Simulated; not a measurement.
Program: an electronic-structure code. Geometries: PBE0-D4/def2-TZVP. ΔE: electronic, gas phase. CCSD(T)/CBS adds triple-zeta CCSD(T) − MP2 to the extrapolated MP2 energy (def2 sets, frozen cores). Each species was taken in one conformer, which may not be the lowest.

Consider the isomerisation: `PN1C[SiH2]1` → `P[SiH]1CN1`.

`PN1C[SiH2]1`:

```xyz
10

P     0.783   -0.288    1.804
N     0.029    0.343    0.433
C    -0.829   -0.314   -0.582
Si    0.317    1.025   -1.101
H     1.091   -1.616    1.364
H    -0.366   -0.738    2.518
H    -1.899   -0.157   -0.450
H    -0.572   -1.348   -0.817
H    -0.106    2.424   -1.331
H     1.552    0.670   -1.838
```

`P[SiH]1CN1`:

Z-matrix (Å, degrees):
```
Si
C 1 1.830
N 1 1.724 2 49.7
P 1 2.235 2 125.1 3 102.3
H 1 1.484 2 117.0 3 -107.2
H 2 1.090 1 117.6 3 107.6
H 2 1.087 1 123.8 3 -101.2
H 3 1.009 1 125.3 2 -107.8
H 4 1.419 1 92.1 2 -43.5
H 4 1.422 1 93.1 2 -137.4
```

```
      species  SCS-MP2/def2-QZVPP energy (Eh)
`PN1C[SiH2]1`                      -726.23107
 `P[SiH]1CN1`                      -726.23892
```

Problem. Work out ΔE.

Solution. ΔE = (-726.23892) − (-726.23107) = -0.00785 Eh = -4.9 kcal/mol. CCSD(T)/CBS gives -7.2 kcal/mol.

Largest T1 diagnostic among the species: 0.014.

In def2-TZVPP, CCSD(T) changes the Hartree–Fock value by −4.7 kcal/mol (the triples alone add −0.7 kcal/mol) and MP2 changes it by −3.9 kcal/mol. From BLYP to BHLYP (50 % exact exchange), in def2-TZVPP and without D4, ΔE moves by +2.1 kcal/mol.

Wall times of runs on species here (10 atoms): PBE0-D4/def2-TZVPP single point (2 runs), 4.2 to 4.3 s each; MP2/def2-QZVPP single point (2 runs), 27 to 29 s each; PBE0-D4/def2-TZVP relaxation (2 runs), 45 s each; CCSD(T)/def2-TZVPP single point (2 runs), 1.9 to 2 min each; PBE0-D4/def2-TZVP vibrational analysis (2 runs), 3.1 to 3.3 min each. They ran on 2 threads of Arm Neoverse V1. The hosts were shared, and the program was a development build.
